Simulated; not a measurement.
This geometry of CH₄AlFLiO (9 atoms, charge 1, multiplicity 1) is a first-order saddle point.

These are results of RKS PBE0-D4/6-31G* in the program, not measurements.

```xyz
9
Properties=species:S:1:pos:R:3
Li -0.497 2.636 3.205
Al -0.766 0.986 1.109
F -1.994 0.387 0.170
O 0.594 0.014 0.109
C 0.329 -0.869 -1.030
H 1.538 0.064 0.319
H -0.156 -0.281 -1.807
H 1.279 -1.268 -1.381
H -0.327 -1.669 -0.692
```

Which two structures does it join? (They come from a converged band through this point; their orientation in space is the band's.)

No bond is made or broken. The dihedral Al2–O4–C5–H8 goes from 119 to -119°. The two ends are copies of one structure, up to a mirror image or an exchange of like atoms.

Initial state:

```xyz
9
Properties=species:S:1:pos:R:3
Li -0.086 3.366 2.471
Al -0.491 1.491 0.596
F -1.511 1.264 -0.693
O 0.436 -0.203 0.323
C 0.175 -1.196 -0.719
H 1.163 -0.484 0.901
H -0.650 -0.795 -1.303
H 1.070 -1.306 -1.332
H -0.106 -2.137 -0.244
```

Final state:

```xyz
9
Properties=species:S:1:pos:R:3
Li -0.487 1.714 3.777
Al -0.753 0.427 1.439
F -1.930 -0.447 0.661
O 0.539 0.214 -0.007
C 0.344 -0.503 -1.267
H 1.427 0.599 0.044
H 0.454 0.202 -2.092
H 1.074 -1.311 -1.328
H -0.668 -0.896 -1.225
```

How far does it lie above each of them?

0.045 eV above the first and 0.045 eV above the second. This is the barrier of this one path; another mechanism may lie lower. Limits of this set-up: the dipole of an ion depends on the origin.

Run time: 4 min on 1 thread of Arm Neoverse N1, with other jobs on the host, peak memory 0.17 GiB.
